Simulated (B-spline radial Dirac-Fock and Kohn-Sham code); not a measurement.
**The M5-N67N67 Auger spectrum of Ac⁸⁺**

System: Ac⁸⁺ in the configuration [Xe] 4f14 5d10 6s2 6p1.

Input file task.json (cfg lists n, l and occupation; rrms is the nuclear radius in fm):

```json
{"items": [{
  "Z": 89,
  "q": 8,
  "cfg": [[1, 0, 2], [2, 0, 2], [2, 1, 6], [3, 0, 2], [3, 1, 6], [3, 2, 10], [4, 0, 2], [4, 1, 6], [4, 2, 10], [4, 3, 14], [5, 0, 2], [5, 1, 6], [5, 2, 10], [6, 0, 2], [6, 1, 1]],
  "A": 227,
  "rrms": 5.6697,
  "do": ["binding", "quiet", "double"]
}]}
```

Launch: `python xray_run.py task.json out`

Level of theory: multi-electron Dirac-Fock with separately optimised hole states, Breit and Lamb-shift corrections added in first order; a B-spline atomic structure program. The two-hole levels come from diagonalising the Coulomb interaction among the jj configurations; intensities are independent-particle Coulomb rates. Kinetic energies are from the vacuum level. No correlation. Open outer shells are spectators and are not coupled to the holes.

```
kinetic energy (eV)  J  leading jj holes (weight)  leading LS term (weight)
             2424.7  0                N6N6 (0.90)                ¹S0 (0.74)
             2436.1  2                N6N6 (0.89)                ¹D2 (0.49)
             2440.9  1                N6N7 (1.00)                ³P1 (1.00)
             2441.0  4                N6N6 (0.98)                ³H4 (0.63)
             2442.3  6                N6N7 (0.96)                ¹I6 (0.96)
             2444.0  2                N6N7 (0.82)                ³P2 (0.56)
             2444.8  0                N7N7 (0.90)                ³P0 (0.74)
             2448.5  3                N6N7 (1.00)                ³F3 (1.00)
             2448.9  4                N6N7 (0.99)                ³F4 (0.35)
             2450.6  5                N6N7 (1.00)                ³H5 (1.00)
             2452.5  2                N7N7 (0.92)                ¹D2 (0.51)
             2457.2  4                N7N7 (1.00)                ³F4 (0.60)
             2458.7  6                N7N7 (0.96)                ³H6 (0.96)
```

The intensity is shared as follows: 2442.3 eV 43.7 %, 2458.7 eV 20.9 %, 2450.6 eV 9.2 %, 2457.2 eV 9.2 %, 2448.9 eV 6.6 %, 2452.5 eV 3.7 %, 2448.5 eV 2.7 %, 2444.0 eV 1.2 %, 2436.1 eV 1.1 %, 2441.0 eV 0.6 %, 2444.8 eV 0.4 %, 2440.9 eV 0.3 %, 2424.7 eV 0.3 %.

The strongest line, by its leading LS label ¹I6, lies at 2442.3 eV. The mean weight of the leading component is 0.95 in jj and 0.74 in LS coupling, so jj labels describe these levels better.

Values without a named source are computed, but for edge energies of neutral atoms, which are taken from tables.
